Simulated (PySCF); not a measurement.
Si(Me)2 (C2H6Si), SMILES C[Si]C (connectivity only; charge and spin as stated), neutral, multiplicity 1. Atoms are numbered in the order given.

```xyz
9

Si     0.0000     0.0000     0.7548
C     -1.4357     0.0105    -0.4974
H     -2.3976     0.2700    -0.0541
H     -1.2514     0.6471    -1.3682
H     -1.5184    -1.0190    -0.8768
C      1.4357    -0.0105    -0.4974
H      1.2514    -0.6471    -1.3682
H      1.5184     1.0190    -0.8768
H      2.3976    -0.2700    -0.0541
```

The structure is a stationary point at B3LYP-D3(BJ)/def2-TZVP. The isomer is the one that the SMILES or the coordinates give; other isomers of the formula were not compared.

These are HF/def2-TZVPD (PySCF) values and carry that method's errors.

Mulliken values depend strongly on the basis, most of all with diffuse functions as here. ESP charges are fitted to the potential on shells at 1.4 to 2.0 van der Waals radii. Atomic charges (e):

```
atom  Mulliken    IAO  meta-Löwdin  ESP fit
----  --------  -----  -----------  -------
Si1       0.21   0.62         0.52    -0.35
C2       -0.60  -0.70        -0.57     0.48
H3        0.18   0.13         0.10    -0.12
H4        0.18   0.13         0.10    -0.13
H5        0.14   0.13         0.11    -0.06
C6       -0.60  -0.70        -0.57     0.48
H7        0.18   0.13         0.10    -0.13
H8        0.14   0.13         0.11    -0.06
H9        0.18   0.13         0.10    -0.12
```
